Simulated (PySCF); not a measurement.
CH, charge +1, singlet, geometry from GFN2-xTB (a state made from the parent by changing its charge); PySCF with TPSS/3-21G.

Input for PySCF:
```python
from pyscf import gto, scf, dft

mol = gto.Mole()
mol.atom = '''
    C    -0.000000   -0.000000   -0.171477
    H     0.000000    0.000000    1.028862
'''
mol.basis = '3-21g'
mol.charge = 1
mol.spin = 0
mol.verbose = 4
mol.build()

mf = dft.RKS(mol)
mf.xc = 'tpss'
mf.diis_space = 4
mf.kernel()
```

It wrote (shortened):

```
PySCF version 2.14.0

[INPUT] verbose = 4
[INPUT] num. atoms = 2
[INPUT] num. electrons = 6
[INPUT] charge = 1
[INPUT] spin (= nelec alpha-beta = 2S) = 0
[INPUT] symmetry False subgroup None
[INPUT] Mole.unit = angstrom
[INPUT] Symbol           X                Y                Z      unit          X                Y                Z       unit  Magmom
[INPUT]  1 C      0.000000000000   0.000000000000  -0.171477000000 AA    0.000000000000   0.000000000000  -0.324044566662 Bohr   0.0
[INPUT]  2 H      0.000000000000   0.000000000000   1.028862000000 AA    0.000000000000   0.000000000000   1.944267399972 Bohr   0.0

nuclear repulsion = 2.64513880288818
number of shells = 7
number of NR pGTOs = 18
number of NR cGTOs = 11
basis = 3-21g
ecp = {}

******** <class 'pyscf.dft.rks.RKS'> ********
method = RKS
initial guess = minao
damping factor = 0
level_shift factor = 0
DIIS = <class 'pyscf.scf.diis.CDIIS'>
diis_start_cycle = 1
diis_space = 4
diis_damp = 0
SCF conv_tol = 1e-09
SCF conv_tol_grad = None
SCF max_cycles = 50
direct_scf = True
direct_scf_tol = 1e-13
XC library pyscf.dft.libxc version 7.1.2
    S. Lehtola, C. Steigemann, M. J. T. Oliveira, and M. A. L. Marques,  SoftwareX 7, 1–5 (2018)
XC functionals = tpss
    J. Tao, J. P. Perdew, V. N. Staroverov, and G. E. Scuseria,  Phys. Rev. Lett. 91, 146401 (2003)
    J. P. Perdew, J. Tao, V. N. Staroverov, and G. E. Scuseria,  J. Chem. Phys. 120, 6898 (2004)
    J. Tao, J. P. Perdew, V. N. Staroverov, and G. E. Scuseria,  Phys. Rev. Lett. 91, 146401 (2003)
    J. P. Perdew, J. Tao, V. N. Staroverov, and G. E. Scuseria,  J. Chem. Phys. 120, 6898 (2004)
radial grids:
    Treutler-Ahlrichs [JCP 102, 346 (1995); DOI:10.1063/1.469408] (M4) radial grids

becke partition: Becke, JCP 88, 2547 (1988); DOI:10.1063/1.454033
pruning grids: <function nwchem_prune>
grids dens level: 3
symmetrized grids: False
atomic radii adjust function: <function treutler_atomic_radii_adjust>
small_rho_cutoff = 0
Set gradient conv threshold to 3.16228e-05
Initial guess from minao.
tot grids = 23928
init E= -38.1349600423356
  HOMO = -0.274889532447992  LUMO = -0.149483413788872  gap/eV = 3.41247
cycle= 1 E= -37.8216598946962  delta_E= 0.313  |g|= 0.381  |ddm|= 1.17
  HOMO = -0.763811029023929  LUMO = -0.675897649393475  gap/eV = 2.39224
cycle= 2 E= -37.8528517702216  delta_E= -0.0312  |g|= 0.24  |ddm|= 0.729
  HOMO = -0.679662553199261  LUMO = -0.580402138369563  gap/eV = 2.70101
cycle= 3 E= -37.8729234720634  delta_E= -0.0201  |g|= 0.0164  |ddm|= 0.335
  HOMO = -0.679255312405076  LUMO = -0.579287680156225  gap/eV = 2.72026
cycle= 4 E= -37.8730402557606  delta_E= -0.000117  |g|= 0.00132  |ddm|= 0.0351
  HOMO = -0.678913901386436  LUMO = -0.5788302828123  gap/eV = 2.72341
cycle= 5 E= -37.8730410009217  delta_E= -7.45e-07  |g|= 2e-05  |ddm|= 0.00274
  HOMO = -0.678900291575463  LUMO = -0.578821383757551  gap/eV = 2.72329
cycle= 6 E= -37.8730410010245  delta_E= -1.03e-10  |g|= 2.27e-06  |ddm|= 4.99e-05
  HOMO = -0.678900602337312  LUMO = -0.578820930734427  gap/eV = 2.72331
Extra cycle  E= -37.8730410010255  delta_E= -9.81e-13  |g|= 1.38e-06  |ddm|= 4.72e-06
converged SCF energy = -37.8730410010255
```
